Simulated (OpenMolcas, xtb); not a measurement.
CH2ClNSi (SMILES N#C[SiH2]Cl): the dipole moment, rung by rung

CH2ClNSi has 6 atoms, charge 0, and is taken as a singlet. As SMILES, `N#C[SiH2]Cl`. The shape is that of a PBE0-D4/def2-TZVP optimisation.

Quantity: the dipole moment, in D. The values are calculated.

| level | kind | program | value (D) | CPU time |
| --- | --- | --- | --- | --- |
| GFN0-xTB | semi-empirical | xtb | 4.26 | — |
| HF/def2-SVPD | Hartree–Fock | OpenMolcas | 3.27 | 20 s |
| SVWN5/def2-SVPD | LDA | OpenMolcas | 3.12 | 44 s |
| BLYP/def2-SVPD | GGA | OpenMolcas | 3.03 | 62 s |
| M06-L/def2-SVPD | meta-GGA | OpenMolcas | 3.13 | 76 s |
| M06-2X/def2-SVPD | hybrid meta-GGA | OpenMolcas | 3.13 | 62 s |

The values span 3.03 to 4.26 D. Magnitudes only. Times are those of the runs behind each value, whatever else they computed, on shared processors of several kinds: orders of magnitude only.

Hardware for the timed runs behind this: one thread of Intel Xeon Platinum 8259CL (Skylake/Cascade Lake). The hosts were shared with other jobs.
